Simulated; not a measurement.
**Nudged elastic band run: GaH5SSi**

Input file:

```yaml
crystal:
  periodic: [false, false, false]
  atoms:
    - { symbol: Ga, position_ang: [-1.09488, -0.171822, -0.520737] }
    - { symbol: Si, position_ang: [0.60577, 0.739166, 0.932682] }
    - { symbol: S, position_ang: [-0.567552, -1.779705, -1.969088] }
    - { symbol: H, position_ang: [0.750007, -1.839712, -1.624366] }
    - { symbol: H, position_ang: [-2.621214, 0.221081, -0.60111] }
    - { symbol: H, position_ang: [1.959482, 0.147456, 0.632047] }
    - { symbol: H, position_ang: [0.696144, 2.236593, 0.775505] }
    - { symbol: H, position_ang: [0.272141, 0.446944, 2.374868] }
basis:
  gaussian: { orbitals: def2-SVP }
hamiltonian:
  xc: pbe
neb:
  order_check: false
  images: 5
  f_tol: 0.05
  max_iterations: 60
  spring: 20.0
  final_atoms:
    - { symbol: Ga, position_ang: [-1.74968233, -0.83317444, -1.49898702] }
    - { symbol: Si, position_ang: [1.04707736, 0.58622109, 0.96584149] }
    - { symbol: S, position_ang: [-1.092452, -2.4816881, -2.48182457] }
    - { symbol: H, position_ang: [0.38094217, -0.29008542, -0.07098808] }
    - { symbol: H, position_ang: [-2.35011969, 0.41353592, -0.80556404] }
    - { symbol: H, position_ang: [2.53498038, 0.49582804, 0.7951904] }
    - { symbol: H, position_ang: [0.58503048, 2.00164251, 0.76520908] }
    - { symbol: H, position_ang: [0.64412164, 0.1077214, 2.33092374] }
  initial_path:
    images:
      - { positions_ang: [[-1.09488, -0.171822, -0.520737], [0.60577, 0.739166, 0.932682], [-0.567552, -1.779705, -1.969088], [0.750007, -1.839712, -1.624366], [-2.621214, 0.221081, -0.60111], [1.959482, 0.147456, 0.632047], [0.696144, 2.236593, 0.775505], [0.272141, 0.446944, 2.374868]] }
      - { positions_ang: [[-1.18285151, -0.2113873, -0.63086382], [0.66001089, 0.63739326, 0.85158434], [-0.49303872, -1.84674607, -1.89866467], [0.66372493, -1.54384979, -1.2645387], [-2.66101492, 0.34675331, -0.65548852], [2.0479322, 0.22615344, 0.57930074], [0.6134169, 2.11661856, 0.75156575], [0.35171823, 0.27506558, 2.26690588]] }
      - { positions_ang: [[-1.27082302, -0.25095259, -0.74099065], [0.71425178, 0.53562053, 0.77048669], [-0.41852543, -1.91378714, -1.82824134], [0.57744287, -1.24798757, -0.90471139], [-2.70081584, 0.47242562, -0.70986703], [2.1363824, 0.30485088, 0.52655447], [0.5306898, 1.99664412, 0.7276265], [0.43129546, 0.10318716, 2.15894376]] }
      - { positions_ang: [[-1.35879454, -0.29051789, -0.85111747], [0.76849266, 0.43384779, 0.68938903], [-0.34401215, -1.98082822, -1.75781801], [0.4911608, -0.95212536, -0.54488409], [-2.74061676, 0.59809793, -0.76424555], [2.2248326, 0.38354832, 0.47380821], [0.4479627, 1.87666968, 0.70368725], [0.51087269, -0.06869126, 2.05098163]] }
      - { positions_ang: [[-1.48909047, -0.4714034, -1.06707399], [0.86135423, 0.48463889, 0.78153985], [-0.5934921, -2.14778151, -1.99915353], [0.45442126, -0.73144538, -0.38691875], [-2.61045107, 0.53657726, -0.77801838], [2.32821519, 0.42097489, 0.5809356], [0.49365196, 1.91832729, 0.72419453], [0.555289, -0.00988704, 2.14429567]] }
      - { positions_ang: [[-1.6193864, -0.65228892, -1.2830305], [0.9542158, 0.53542999, 0.87369067], [-0.84297205, -2.31473481, -2.24048905], [0.41768171, -0.5107654, -0.22895342], [-2.48028538, 0.47505659, -0.79179121], [2.43159779, 0.45840146, 0.688063], [0.53934122, 1.9599849, 0.7447018], [0.59970532, 0.04891718, 2.23760971]] }
      - { positions_ang: [[-1.74968233, -0.83317444, -1.49898702], [1.04707736, 0.58622109, 0.96584149], [-1.092452, -2.4816881, -2.48182457], [0.38094217, -0.29008542, -0.07098808], [-2.35011969, 0.41353592, -0.80556404], [2.53498038, 0.49582804, 0.7951904], [0.58503048, 2.00164251, 0.76520908], [0.64412164, 0.1077214, 2.33092374]] }
```

Run as:

```bash
$ dft run input.yaml --threads 2 --pin off --max-ram 3072MiB --backend cpu --events-out ev --progress --plain --runs-dir out
```

Output, in part (warnings, iteration lines, the closing report on the highest movable image, with atoms numbered from 0):

```
NEB end point (image 0): max|allowed force component| = 1.567e-2 eV/Å (the criterion of neb.relax_end_points is 1.000e-2)
NEB end point (image 6): max|allowed force component| = 2.450e-2 eV/Å (the criterion of neb.relax_end_points is 1.000e-2)
NEB iter   1: max|band force component| = 1.788e0 eV/Å  barrier→ = 2.1144 eV  barrier← = 1.2372 eV  Δτ_max = 0.2000 Å  (178 SCF iters)
NEB iter   2: max|band force component| = 6.850e-1 eV/Å  barrier→ = 1.9072 eV  barrier← = 1.0301 eV  Δτ_max = 0.1208 Å  (142 SCF iters)
NEB iter   3: max|band force component| = 9.456e-1 eV/Å  barrier→ = 1.8256 eV  barrier← = 0.9485 eV  CI = image 3  Δτ_max = 0.1802 Å  (139 SCF iters)
NEB iter   4: max|band force component| = 1.946e-1 eV/Å  barrier→ = 2.0189 eV  barrier← = 1.1418 eV  CI = image 3  Δτ_max = 0.0577 Å  (143 SCF iters)
NEB iter   5: max|band force component| = 7.446e-2 eV/Å  barrier→ = 2.0079 eV  barrier← = 1.1307 eV  CI = image 3  Δτ_max = 0.0205 Å  (140 SCF iters)
NEB iter   6: max|band force component| = 3.787e-2 eV/Å  barrier→ = 2.0062 eV  barrier← = 1.1291 eV  CI = image 3  Δτ_max = 0.0590 Å  (140 SCF iters)
NEB iter   7: max|band force component| = 1.318e-1 eV/Å  barrier→ = 2.0034 eV  barrier← = 1.1263 eV  CI = image 3  Δτ_max = 0.0295 Å  (28 SCF iters)
NEB iter   8: max|band force component| = 1.368e-1 eV/Å  barrier→ = 2.0019 eV  barrier← = 1.1248 eV  CI = image 3  Δτ_max = 0.0589 Å  (141 SCF iters)
NEB iter   9: max|band force component| = 1.511e-1 eV/Å  barrier→ = 1.9989 eV  barrier← = 1.1218 eV  CI = image 3  Δτ_max = 0.1185 Å  (136 SCF iters)
NEB iter  10: max|band force component| = 1.099e-1 eV/Å  barrier→ = 1.9949 eV  barrier← = 1.1177 eV  CI = image 3  Δτ_max = 0.1500 Å  (137 SCF iters)
NEB iter  11: max|band force component| = 4.803e-2 eV/Å  barrier→ = 1.9929 eV  barrier← = 1.1158 eV  CI = image 3  Δτ_max = 0.0530 Å  (136 SCF iters)
NEB iter  12: max|band force component| = 1.169e-1 eV/Å  barrier→ = 1.9926 eV  barrier← = 1.1154 eV  CI = image 3  Δτ_max = 0.0798 Å  (28 SCF iters)
NEB iter  13: max|band force component| = 4.257e-2 eV/Å  barrier→ = 1.9923 eV  barrier← = 1.1152 eV  CI = image 3  Δτ_max = 0.0000 Å  (266 SCF iters)
Total energy: -71141.62063869 eV, -2614.4063369496 hartree
Atom 0 at    -1.333707    -0.464263    -0.831952 Å, force     0.001489     0.007776    -0.014469 eV/Å
Atom 1 at     0.726111     0.475139     0.688306 Å, force     0.000474    -0.007394     0.004711 eV/Å
Atom 2 at    -0.270559    -1.855554    -2.023916 Å, force    -0.003753    -0.003817     0.006700 eV/Å
Atom 3 at     0.429049    -0.741962    -0.666407 Å, force     0.000518     0.007637    -0.006404 eV/Å
Atom 4 at    -2.544862     0.364327    -0.289403 Å, force     0.001483    -0.005582     0.004336 eV/Å
Atom 5 at     2.180256     0.084689     0.647782 Å, force    -0.001440     0.000016     0.002429 eV/Å
Atom 6 at     0.621818     1.952897     0.407557 Å, force    -0.002710    -0.002564    -0.002136 eV/Å
Atom 7 at     0.191792     0.184728     2.067833 Å, force     0.003940     0.003928     0.004833 eV/Å
Dipole moment:    -0.211084     0.348436     0.312900 e Å
```

The forces met the threshold. The band force fell under the threshold earlier too, but the program's further tests of the path sent the band on. Another band between the same ends (5 images) ends at a top of the same energy, where a vibrational analysis finds 1 clearly imaginary mode. The orbitals stay closed-shell, which can raise the energy where a bond breaks towards radicals; this wasn't checked here.

Final band (atoms are numbered from 1 in the order of the input):

```
image  path coordinate (Å)  energy (kcal/mol)  Ga1–Si2 (Å)  S3–H4 (Å)  Si2–H4 (Å)
    0                 0.00                0.0         2.42       1.36        3.63
    1                 0.66                2.6         2.41       1.36        2.99
    2                 1.33               18.5         2.47       1.41        2.40
    3                 1.99               45.9         2.73       1.89        1.85
    4                 2.78               24.9         3.25       2.67        1.53
    5                 3.57               20.4         3.72       3.36        1.52
    6                 4.37               20.2         3.99       3.58        1.51
```

Run time: 87 s on 2 threads of Arm Neoverse V1, with other jobs on the host, peak memory 0.14 GiB.
